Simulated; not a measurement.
Reactions of CH₅F₂NSi, SMILES `N[SiH](F)CF`.

Gas-phase electronic energies from the program, PBE0-D4/def2-TZVP geometries. CBS: MP2 limit from def2 TZ/QZ plus the TZ coupled-cluster correction, frozen cores. This one scheme is used for every species. For Ge outer-core shells are correlated without core-valence functions, which leaves a few kJ/mol of doubt a bond. Scalar relativity is left out up to krypton. One conformer a species, not always the lowest.

(1) Order these by ΔE at CCSD(T)/CBS, lowest first. (An estimate is asked.)
A. `N[SiH](F)CF` + `N[SiH](O)F` → `N[Si@@H](F)O[Si@@H](N)F` + `CF`
B. `N[SiH](F)CF` + H–F → `FC[SiH](F)F` + NH₃
C. `N[SiH](F)CF` + `OC[SiH](F)F` → `OC[SiH](F)CF` + `N[SiH](F)F`
D. `N[SiH](F)CF` + CH₃NH₂ → `NC[SiH](N)F` + `CF`
E. `N[SiH](F)CF` → `FCF` + `N[SiH]`
F. `N[SiH](F)CF` + `C[O][GeH]([F])[O]C` → `N[SiH2]CF` + `C[O][Ge]([F])([F])[O]C`
G. `N[SiH](F)CF` + `CBCl` → `FC[SiH2]F` + `NCBCl`
H. `N[SiH](F)CF` + `F[SiH2][SiH3]` → `N[SiH](F)F` + `FC[SiH2][SiH3]`

Largest T1 diagnostic: 0.015, for `N[SiH]`.

## Answers

(1) A (-35.7 kcal/mol), B (-18.4 kcal/mol), H (-7.6 kcal/mol), D (-3.6 kcal/mol), C (-1.3 kcal/mol), F (+24.0 kcal/mol), G (+39.7 kcal/mol), E (+83.3 kcal/mol).

Wall-clock times of runs on species here: PBE0-D4/def2-TZVP vibrational analysis (18 runs), 1.2 s to 4.3 min each. They ran on 2 to 4 threads of various AMD EPYC, Arm Neoverse and Intel Xeon processors (where recorded), plus one NVIDIA H100 GPU for one of the runs. Some shared hosts and GPUs; development build.
